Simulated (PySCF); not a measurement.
The vertical singlet excitations below were computed for one of the candidates. Method used: PySCF, TDDFT B3LYP/def2-SVPD, vertical, gas phase, core orbitals frozen in the response. Geometries: PBE0-D3(BJ)/def2-SVP, one conformer each.

```tsv
state	λ (nm)	f
S1	294.2	0.0002
S2	174.1	0.0008
S3	172.1	0.0074
S4	170.9	0.0018
S5	163.9	0.026
S6	158.5	0.045
S7	154.3	0.0095
S8	151.7	0.0007
S9	145.4	0.021
S10	144.3	0.020
```

Triplets computed (Tamm–Dancoff): 3.61, 5.99, 7.03, 7.09 eV.

Question: Which candidate is it? All have the formula C5H7F3O.
A. `FC(F)[C@@H]1CO[C@@H](F)C1`
B. `CC[C@H](C=O)C(F)(F)F`
C. `C[C@@H]1[C@@H](F)[C@@H]1OC(F)F`
D. `COC1(C(F)(F)F)CC1`

Answer: B. Its S1, at 4.21 eV, is the lowest among the candidates; the nearest of the others has S1 at 7.17 eV. S1 is HOMO→LUMO (99%). S1 has the pattern of n→π* at C=O. At the same level the other candidates give, for their lowest levels:
- `C[C@@H]1[C@@H](F)[C@@H]1OC(F)F`: 173 nm (f 0.004); 162 nm (f 0.004); 161 nm (f 0.001); 159 nm (f 0.012); 154 nm (f 0.004); T1 6.94 eV; HOMO -7.93, LUMO 0.28 eV
- `FC(F)[C@@H]1CO[C@@H](F)C1`: 162 nm (f 0.004); 155 nm (f 0.001); 149 nm (f 0.004); 145 nm (f 0.017); 143 nm (f 0.006); T1 7.57 eV; HOMO -8.27, LUMO 0.24 eV
- `COC1(C(F)(F)F)CC1`: 168 nm (f 0.006); 158 nm (f 0.015); 156 nm (f 0.008); 155 nm (f 0.007); 153 nm (f 0.011); T1 7.27 eV; HOMO -7.86, LUMO 0.40 eV

Shape of the structure used: `[CH3:1][CH2:2][C@H:3]([CH:4]=[O:5])[C:6]([F:7])([F:8])[F:9]`: C1–C2–C3–C4 -72°, C2–C3–C4–O5 3°, C2–C3–C6–F7 -59°.

Without π bonds the low states are Rydberg-like; a valence basis with one diffuse set may place them up to an eV too high.

Cost: 4 timed runs behind this (TDDFT B3LYP/def2-SVPD; inputs of 16 atoms) took 2.3 to 7.1 min of wall time each, on one thread of various Arm Neoverse processors. The hosts were shared with other jobs.
